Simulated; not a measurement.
Computed with an electronic-structure code on PBE0-D4/def2-TZVP structures; ΔE is electronic, products minus reactants. CCSD(T)/CBS is the MP2 limit (def2-TZVPP, def2-QZVPP) plus CCSD(T) − MP2 in def2-TZVPP, frozen cores. This one scheme is used for every species. DFT in def2-TZVPP. One conformer a species, not always the lowest.

Reaction (formal exchange of groups at a C–N bond): `NC(=S)CF` + `[SiH3]S` → `FCC(=S)[SiH2]S` + NH₃

| level | ΔE (eV) |
| --- | --- |
| PBE-D4 | 0.36 |
| ωB97X-V | 0.44 |

Problem. What does CCSD(T)/CBS give? (Best estimate.)

Solution. The program gave: +0.23 eV. The listed levels differ from it by 0.13, 0.21 eV.

Largest T1 diagnostic among the species: 0.016.

From PBE to PBE0 (25 % exact exchange), in def2-TZVPP and without D4, ΔE moves by +0.04 eV. The D4 term adds −0.12 eV with B3LYP and −0.07 eV with PBE0; it sums over pairs of atoms, weighted by their polarisabilities, and B3LYP, whose exchange is more repulsive, gets the larger term.

B3LYP here is the variant with VWN-RPA as its local correlation; programs differ in this.

CCSD(T)/CBS has its own doubt, a few kJ/mol and more with outer-core shells, so smaller differences from it don't rank the levels.

Wall-clock times of runs on species here (4 to 11 atoms): PBE-D4/def2-TZVPP single point (4 runs), 1.1 to 3.5 s each; CCSD(T)/def2-TZVPP single point (4 runs), 1.6 s to 3.5 min each. They ran on 2 to 4 threads of various AMD EPYC, Arm Neoverse and Intel Xeon processors (where recorded). Some hosts were shared with other jobs. The program was a development build.
